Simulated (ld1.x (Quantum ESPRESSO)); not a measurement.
# Scattering properties, RRKJ potential for rhodium

- Element: Rh (Z = 45)
- Generator: ld1.x (Quantum ESPRESSO) 7.5
- Type: norm-conserving RRKJ (Kleinman–Bylander form)
- Functional: PBE
- Relativity: scalar-relativistic
- Frozen core: [Ar] 3d10 4s2
- Valence charge: 15
- Reference configuration: 4p6 4d8 5s1 5p0
- Partial waves: 4p (bound): rc 1.70 bohr; 4d (bound): rc 1.45 bohr; 5s (bound): rc 1.85 bohr
- Local potential: the s channel
- Core correction: none

The phase is arctan(r·u′/u) with u = r·R(r), unwrapped; energies in Ry, scanned from -6 to 5 Ry. A pole is an energy at which the radial function vanishes at the test radius. The pseudo phase is shifted by a multiple of π to meet the all-electron one at the reference energy, and phase errors are pseudo minus all-electron; the curves can meet again beyond the range given. Levels narrower than the energy grid can be missing from the lists of poles.

Question: For each channel, where are the poles, and over which energies does the pseudopotential scatter like the atom?

Answer:

```json
{"channel": "s", "radius (bohr)": "1.99", "reference energy (Ry)": "-0.32", "poles, all-electron": "-5.87", "poles, pseudo": "1.59", "unbroken range about the reference energy with phases within 0.05 rad": "-4.3 to 0.3", "phase error 1 Ry above the reference energy (rad)": "-0.269"}
{"channel": "p", "radius (bohr)": "1.99", "reference energy (Ry)": "-3.71", "poles, all-electron": "-3.33", "poles, pseudo": "-3.31", "unbroken range about the reference energy with phases within 0.05 rad": "-3.9 to -1.3", "phase error 1 Ry above the reference energy (rad)": "+0.021"}
{"channel": "d", "radius (bohr)": "1.99", "reference energy (Ry)": "-0.44", "poles, all-electron": "0.66", "poles, pseudo": "0.81", "unbroken range about the reference energy with phases within 0.05 rad": "below 1.7", "phase error 1 Ry above the reference energy (rad)": "+0.022"}
```

Phases in the p channel:

| E (Ry) | all-electron | pseudo |
| --- | --- | --- |
| -6.00 | 1.308 | 1.323 |
| -5.74 | 1.294 | 1.310 |
| -5.48 | 1.275 | 1.293 |
| -5.22 | 1.249 | 1.270 |
| -4.96 | 1.213 | 1.237 |
| -4.70 | 1.153 | 1.183 |
| -4.44 | 1.036 | 1.077 |
| -4.18 | 0.700 | 0.768 |
| -3.92 | -0.581 | -0.542 |
| -3.66 | -1.345 | -1.345 |
| -3.40 | -1.543 | -1.536 |
| -3.14 | -1.629 | -1.616 |
| -2.88 | -1.679 | -1.662 |
| -2.62 | -1.714 | -1.692 |
| -2.36 | -1.741 | -1.715 |
| -2.10 | -1.764 | -1.733 |
| -1.84 | -1.786 | -1.749 |
| -1.58 | -1.806 | -1.763 |
| -1.32 | -1.826 | -1.777 |
| -1.06 | -1.847 | -1.790 |
| -0.80 | -1.869 | -1.802 |
| -0.54 | -1.894 | -1.815 |
| -0.28 | -1.921 | -1.828 |
| -0.02 | -1.952 | -1.842 |
| 0.24 | -1.988 | -1.857 |
| 0.50 | -2.031 | -1.873 |
| 0.76 | -2.084 | -1.890 |
| 1.02 | -2.151 | -1.908 |
| 1.28 | -2.235 | -1.929 |
| 1.54 | -2.347 | -1.952 |
| 1.80 | -2.497 | -1.978 |
| 2.06 | -2.698 | -2.008 |
| 2.32 | -2.958 | -2.042 |
| 2.58 | -3.259 | -2.082 |
| 2.84 | -3.555 | -2.129 |
| 3.10 | -3.804 | -2.186 |
| 3.36 | -3.993 | -2.254 |
| 3.62 | -4.134 | -2.338 |
| 3.88 | -4.239 | -2.443 |
| 4.14 | -4.319 | -2.572 |
| 4.40 | -4.381 | -2.732 |
| 4.66 | -4.431 | -2.923 |
| 4.92 | -4.472 | -3.137 |

Cost: the calculation behind this took 1.7 s (wall time) on one thread (processor not recorded).
